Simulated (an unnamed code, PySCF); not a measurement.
Reaction 2 R1 → P1 + P2, each structure at its B3LYP-D3(BJ)/def2-TZVP stationary point, reached from a drawn start (curvature not checked).
P1, Br3Ti (SMILES [Br][Ti]([Br])[Br]) (charge 0, multiplicity 2):
| atom | x (Å) | y (Å) | z (Å) |
|---|---|---|---|
| Ti | 0.0004 | -0.0003 | -0.0005 |
| Br | 2.3543 | -0.0093 | -0.0090 |
| Br | -1.1684 | 2.0428 | -0.0017 |
| Br | -1.1862 | -2.0332 | 0.0111 |
R1, Br2Ti (SMILES [Br][Ti][Br]) (charge 0, multiplicity 3):
```xyz
3

Ti     0.000     0.000     0.000
Br     2.403    -0.004     0.011
Br    -2.403     0.004    -0.011
```
P2, BrTi (SMILES [Ti][Br]) (charge 0, multiplicity 4):
```xyz
2

Ti    -0.009    -0.019    -1.212
Br     0.009     0.019     1.212
```

P less R. No zero-point or thermal terms; open shells are unrestricted; no spin–orbit coupling. The spin states of the d-block species are the ones drawn and need not be the lowest.

Cores are frozen in the correlated methods. In cc and def2 sets filled d and f shells under p-block atoms count as core. CBS: X⁻³ extrapolation of the correlation energy, Hartree–Fock from the larger set.

Programs: unnamed code (Gaussian basis) for Hartree–Fock, density functionals and correlated methods; PySCF for the D3/D4 terms. No computed number here is a measurement.

What is the computed reaction energy (MP2/CBS(def2-TZVPP, def2-QZVPP) + ΔCCSD(T)/def2-TZVPP)?

83 kJ/mol

Predict the reaction energy from CAM-B3LYP/def2-TZVPP.

81 kJ/mol

What is the computed reaction energy (BLYP-D4/def2-TZVPP)?

20 kJ/mol

The unnamed code is a quantum-chemistry and plane-wave program.
